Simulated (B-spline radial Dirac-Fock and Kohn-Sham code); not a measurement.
## Photoemission from Ac³⁺ at 1510 eV, detector at θ = 54.7°, φ = 0°

System: the Ac³⁺ ion in the configuration [Xe] 4f14 5d10 6s2 6p6. Level of theory: Dirac-Hartree-Slater photoionisation with a Latter tail; cross sections with all multipoles, angular parameters from the dipole term and its interference with E2; an atomic code on a B-spline grid. Thresholds are orbital energies of the model. For linearly polarised light dσ/dΩ = σ/(4π) [1 + β P₂(cos θ) + (δ + γ cos²θ) sin θ cos φ], with θ from the polarisation vector and φ the angle between the beam and the projection of the electron momentum on the plane normal to the polarisation. The dipole factor is 1 + βP₂ and the non-dipole term is the rest of the bracket. Open shells are filled statistically over j.

```
subshell  threshold (eV)  σ (kb)     β     γ       δ  dipole factor  non-dipole term  dσ/dΩ (kb/sr)
      4s          1273.1    26.2  1.59  0.93   0.005          1.001           +0.257           2.62
   4p1/2          1128.5    25.2  0.81  0.48   0.109          1.001           +0.220           2.44
   4p3/2           934.6    98.0  0.99  0.38   0.053          1.001           +0.147           8.95
   4d3/2           698.7     142  0.78  0.13   0.026          1.001           +0.056           11.9
   4d5/2           662.4     212  1.03  0.10   0.018          1.001           +0.041           17.6
   4f5/2           351.7     229  0.97  0.08   0.062          1.001           +0.072           19.5
   4f7/2           342.4     291  0.98  0.09   0.063          1.001           +0.075           24.9
      5s           297.3    9.20  1.72  0.61   0.000          1.002           +0.168          0.856
   5p1/2           242.0    8.68  1.46  0.52  -0.001          1.001           +0.142          0.790
   5p3/2           197.6    26.1  1.39  0.29   0.001          1.001           +0.079           2.24
   5d3/2           115.7    26.9  1.14  0.03   0.000          1.001           +0.007           2.16
   5d5/2           109.2    39.1  1.30  0.00   0.002          1.001            0.000           3.12
      6s           67.71    2.01  1.74  0.56   0.000          1.002           +0.151          0.184
   6p1/2           51.60    1.65  1.52  0.47  -0.007          1.001           +0.123          0.148
   6p3/2           43.90    4.58  1.44  0.26  -0.003          1.001           +0.067          0.390
```

Values without a named source are computed, but for edge energies of neutral atoms, which are taken from tables.
